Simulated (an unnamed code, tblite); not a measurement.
Cost and result up the ladder for CH₇B₃O (relaxed from a model of B3H7(CO), whose bonding it doesn't keep) (12 atoms). Total charge 0; singlet. Geometry: PBE0-D4/def2-SVP.

```xyz
12

B    -0.536   -0.772   -0.716
B    -0.348    0.974   -0.571
H    -1.359    0.230   -1.001
B     0.841   -0.117    0.309
C     0.397   -0.184    1.772
O     0.066   -0.231    2.850
H     1.407   -1.168    0.072
H    -0.160   -1.269   -1.748
H    -1.212   -1.450    0.029
H     0.144    1.541   -1.514
H    -0.877    1.649    0.287
H     1.638    0.798    0.231
```

The unnamed code on 4 threads of Arm Neoverse V2 on a shared host; xTB runs through tblite. Times are rough, summed over both states, and most runs start from the orbitals of an earlier one. PBE0-D4/def2-TZVP serves as the yardstick here, not as an exact answer. The other state is a doublet.

The xTB rows come from tblite.

Raw xTB energies of ions are shifted by several eV.

```json
{"level": "GFN2-xTB", "functions": "27", "vertical IE (eV)": "13.43", "difference from PBE0-D4/def2-TZVP (eV)": "2.48"}
{"level": "GFN1-xTB", "functions": "34", "vertical IE (eV)": "15.14", "difference from PBE0-D4/def2-TZVP (eV)": "4.19"}
{"level": "PBE-D4/def2-TZVP (with forces)", "functions": "197", "wall time": "4.7 s", "vertical IE (eV)": "10.55", "difference from PBE0-D4/def2-TZVP (eV)": "-0.40"}
{"level": "PBE0-D4/def2-TZVP", "functions": "197", "wall time": "9 s", "vertical IE (eV)": "10.95", "difference from PBE0-D4/def2-TZVP (eV)": "0.00"}
{"level": "r2SCAN-D4/def2-TZVP", "functions": "197", "wall time": "14 s", "vertical IE (eV)": "10.72", "difference from PBE0-D4/def2-TZVP (eV)": "-0.22"}
```
